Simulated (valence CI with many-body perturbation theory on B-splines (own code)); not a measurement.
# From CI to CI+MBPT in Fl31+

Calculated by configuration interaction combined with many-body perturbation theory (CI+MBPT): five valence electrons over a frozen Dirac-Fock core [Xe] 4f14 5d10, a basis of 7 s, 7 p, 7 d, 7 f, 4 g, 2 h functions for each j, with the one-electron correlation potential Σ1, the two-electron term Σ2, the three-electron term Σ3, Breit, model QED; selected CI, second order for the rest, scaled by the run's own slope (own B-spline code, finite nucleus).

The last digits are not significant, and no measured levels were compared; by estimate large intervals hold to a few tenths of a per cent, small ones and those within an open d or f shell to about a per cent. Core correlation moves these levels by up to 29000 cm⁻¹, and in measured spectra 5 to 20 % of such shifts remained as error; rates that hang on mixing are uncertain with them. Among the levels kept, up to 380 cm⁻¹ of a level comes from second order outside the variational space, and about a tenth of that is noise between levels of different J, which matters for small intervals. The start configuration was taken from a lighter ion of the sequence.

Each rung adds one term. CI alone is the Dirac-Coulomb CI over the frozen core; QED comes last and gives the full result, which names the levels. Energies are above (5f5/2^5) J=5/2 on the same rung, in cm⁻¹. A blank means that the level has no clear partner on that rung.

Levels are named by their leading jj configuration (3d3/2^4 stands for four electrons in 3d with j = 3/2), which in mixed levels can hold well under half, so a name can repeat and another be missing. Letters in brackets count levels of one name in rising energy.

```csv
Level,CI alone,Σ1,Σ2,Σ3,Breit,QED,Full
(5f5/2^4 6s) J=7/2,25944,-2828,+17522,+932,+5974,+7008,54552
(5f5/2^4 5f7/2) J=7/2 [a],58568,+1386,+1170,+179,-1886,+268,59685
(5f5/2^4 5f7/2) J=5/2 [a],64129,+1372,+967,+59,-1771,+261,65018
(5f5/2^4 5f7/2) J=3/2 [a],67064,+1376,+1314,+93,-1747,+267,68365
(5f5/2^4 6s) J=9/2,39151,-2833,+18818,+694,+5878,+6982,68691
(5f5/2^4 5f7/2) J=1/2,74447,+1450,+1301,-94,-1886,+276,75494
(5f5/2^4 6s) J=3/2,51695,-2876,+17018,+1231,+6331,+6980,80380
(5f5/2^4 5f7/2) J=9/2 [a],81657,+1354,+705,+52,-2312,+301,81757
(5f5/2^4 5f7/2) J=15/2,84795,+1355,-1231,-323,-2761,+262,82097
(5f5/2^4 6s) J=5/2,56268,-2850,+17827,+1089,+6226,+6979,85540
(5f5/2^4 5f7/2) J=11/2 [a],89144,+1464,-618,+7.1,-2402,+289,87884
(5f5/2^4 5f7/2) J=13/2,93606,+1467,-1363,-188,-2648,+287,91162
(5f5/2^4 5f7/2) J=7/2 [b],93938,+1656,+250,+75,-2297,+324,93946
(5f5/2^4 5f7/2) J=9/2 [b],105598,+1633,-978,+38,-2376,+326,104241
(5f5/2^4 5f7/2) J=5/2 [b],110895,+1586,-726,+493,-1955,+316,110609
(5f5/2^4 5f7/2) J=11/2 [b],117731,+1633,-1584,+322,-2505,+337,115933
(5f5/2^4 5f7/2) J=3/2 [b],120586,+1639,-1949,+855,-1834,+310,119606
(5f5/2^3 5f7/2 6s) J=11/2 [a],92150,-1462,+19514,+950,+3964,+7298,122413
(5f5/2^3 5f7/2 6s) J=9/2 [a],93672,-1600,+19010,+857,+4285,+7257,123482
(5f5/2^4 6s) J=1/2,,,+16113,+1152,+6451,+7006,128793
(5f5/2^3 5f7/2 6s) J=1/2,,,+18365,+1397,+4627,+7282,130981
(5f5/2^3 5f7/2 6s) J=7/2 [a],103610,-1583,+18600,+1012,+4415,+7266,133319
(5f5/2^3 5f7/2^2) J=9/2 [a],133713,+2566,+2307,+110,-5581,+1730,134844
(5f5/2^3 5f7/2 6s) J=3/2 [a],107341,-1510,+18222,+1292,+4496,+7281,137121
(5f5/2^3 5f7/2^2) J=5/2 [a],133422,,,+12,-3353,+609,137379
(5f5/2^3 5f7/2 6s) J=5/2 [a],110757,-1518,+18073,+1173,+4409,+7280,140174
(5f5/2^3 5f7/2 6s) J=13/2 [a],111646,-1376,+18300,+823,+3535,+7303,140231
(5f5/2^3 5f7/2^2) J=3/2 [a],140569,+2614,+1090,+308,-2596,+707,142692
(5f5/2^3 5f7/2^2) J=11/2,142998,+2765,+1201,+74,-4055,+543,143525
(5f5/2^3 5f7/2^2) J=15/2 [a],144165,+2771,+767,-79,-4521,+540,143643
(5f5/2^3 5f7/2 6s) J=9/2 [b],113982,-1551,+19944,+646,+4223,+7237,144481
```

The middle columns are the shifts that each term adds.

How does the ionisation energy move along the ladder, and which term matters most?

CI alone 883.96, + Σ1 886.96, + Σ2 891.76, + Σ3 891.56, + Breit 891.31, + QED 891.42 eV. The largest step is Σ2, 4.80 eV.

Cost: the run behind this needed 26 min (wall time) on one thread of Intel Xeon at 2.3 GHz. The host was shared, so the time is rough.
